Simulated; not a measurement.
The numbers below are computed, except where a source is named.
All-electron atom: At II in [Xe] 4f14 5d10 6s1.75 6p4 7p0.25 (fractional occupations, a model configuration).

Code: a radial shooting solver on a logarithmic mesh with Libxc functionals. Model: Dirac Kohn-Sham, SOGGA, spin-unpolarised, spherical densities, finite nucleus; open shells fill j = l - 1/2 first; Fermi nuclear charge, rms radius 5.5391 fm.

Energy parts (eV):
| part | energy |
|---|---|
| total | -623477.24 |
| kinetic | 734980.81 |
| electron-nucleus | -1584802.78 |
| Hartree | 237462.19 |
| exchange-correlation | -11117.46 |

Orbitals (lengths in bohr, moments of r in powers of bohr; r(max) is where P^2 peaks):
| orbital | occ. | eigenvalue (eV) | r(max) |
|---|---|---|---|
| 1s1/2 | 2 | -95649.07 | 0.009304 |
| 2s1/2 | 2 | -17333.75 | 0.05458 |
| 2p1/2 | 2 | -16680.35 | 0.03965 |
| 2p3/2 | 4 | -14082.02 | 0.04771 |
| 3s1/2 | 2 | -4235.939 | 0.1536 |
| 3p1/2 | 2 | -3937.630 | 0.1428 |
| 3p3/2 | 4 | -3351.951 | 0.1590 |
| 3d3/2 | 4 | -2862.339 | 0.1231 |
| 3d5/2 | 6 | -2739.125 | 0.1275 |
| 4s1/2 | 2 | -1004.756 | 0.3441 |
| 4p1/2 | 2 | -873.4782 | 0.3409 |
| 4p3/2 | 4 | -727.1304 | 0.3734 |
| 4d3/2 | 4 | -513.3559 | 0.3632 |
| 4d5/2 | 6 | -486.0580 | 0.3729 |
| 4f5/2 | 6 | -207.3902 | 0.3253 |
| 4f7/2 | 8 | -200.8955 | 0.3297 |
| 5s1/2 | 2 | -195.6189 | 0.7372 |
| 5p1/2 | 2 | -148.6138 | 0.7674 |
| 5p3/2 | 4 | -118.7305 | 0.8420 |
| 5d3/2 | 4 | -51.7417 | 0.9500 |
| 5d5/2 | 6 | -47.8099 | 0.9780 |
| 6s1/2 | 1.75 | -28.6943 | 1.705 |
| 6p1/2 | 2 | -17.8165 | 1.944 |
| 6p3/2 | 2 | -14.3566 | 2.183 |
| 7p1/2 | 0.25 | -3.9554 | 5.681 |
| 7p3/2 | 0 | -3.5642 | 6.315 |

The highest occupied level is 7p1/2 at -3.955 eV. The density falls to 0.001 e/bohr^3 at r = 4.31 bohr. The electron density at the nucleus is 3.498e+06 e/bohr^3. Summed over all electrons, <r^2> = 72.71 bohr^2, which gives a Langevin (diamagnetic) susceptibility term of -57.6 x 10^-6 cm^3/mol.

Timing: the calculation behind this took 0.15 s (wall time) on one thread (processor not recorded).
